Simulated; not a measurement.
Reactions of `O[SiH2][SiH](F)S`.

Program: an electronic-structure code. Geometries: PBE0-D4/def2-TZVP. ΔE: electronic, gas phase. CCSD(T)/CBS adds triple-zeta CCSD(T) − MP2 to the extrapolated MP2 energy (def2 sets, frozen cores). This one scheme is used for every species. Elements past krypton have def2 core potentials. For Ge, Sn outer-core shells are correlated without core-valence functions, which leaves a few kJ/mol of doubt a bond. Scalar relativity is left out up to krypton. Each species was taken in one conformer, which may not be the lowest. Close contacts that the SMILES don't draw, and that count in the energies: S···B 2.17 Å in `BC=S`; S···B 2.08 Å in `B[SiH](F)S`.

| reaction | MP2/CBS(def2) (eV) | CCSD(T)/CBS(def2) (eV) |
| --- | --- | --- |
| `O[SiH2][SiH](F)S` + `BOB[SiH3]` → `O[SiH2][SiH]([SiH3])S` + `BOBF` | -0.64 | -0.63 |
| `O[SiH2][SiH](F)S` + `BC=S` → `O[SiH2]C=S` + `B[SiH](F)S` | 0.19 | 0.22 |
| `O[SiH2][SiH](F)S` + `C[O][SnH3]` → `O[SiH2][SiH2]F` + `C[O][SnH2][SH]` | 0.01 | 0.02 |
| `O[SiH2][SiH](F)S` + `[OH][GeH2][NH][SiH3]` → `O[SiH2][NH][GeH2][OH]` + `F[SiH]([SiH3])S` | -0.37 | -0.38 |
| `O[SiH2][SiH](F)S` + `C=C(O)F` → `O[SiH](F)S` + `C=C(F)[SiH2]O` | -1.88 | -1.79 |
| `O[SiH2][SiH](F)S` + `C[SiH](O)O[SiH3]` → `C[SiH](O)O[SiH2]O` + `F[SiH]([SiH3])S` | -0.39 | -0.40 |

Largest T1 diagnostic: 0.021, for `BC=S`.

Wall times of runs on species here (6 to 14 atoms): PBE0-D4/def2-TZVP relaxation (18 runs), 7.5 s to 2.1 min each on 2 to 4 threads, plus one NVIDIA H100 GPU for 4 of the runs; PBE0-D4/def2-TZVP vibrational analysis (9 runs), 20 s to 2.2 min each on 2 threads. They ran on various AMD EPYC, Arm Neoverse and Intel Xeon processors (where recorded). Some hosts and some GPUs were shared with other jobs. The program was a development build.
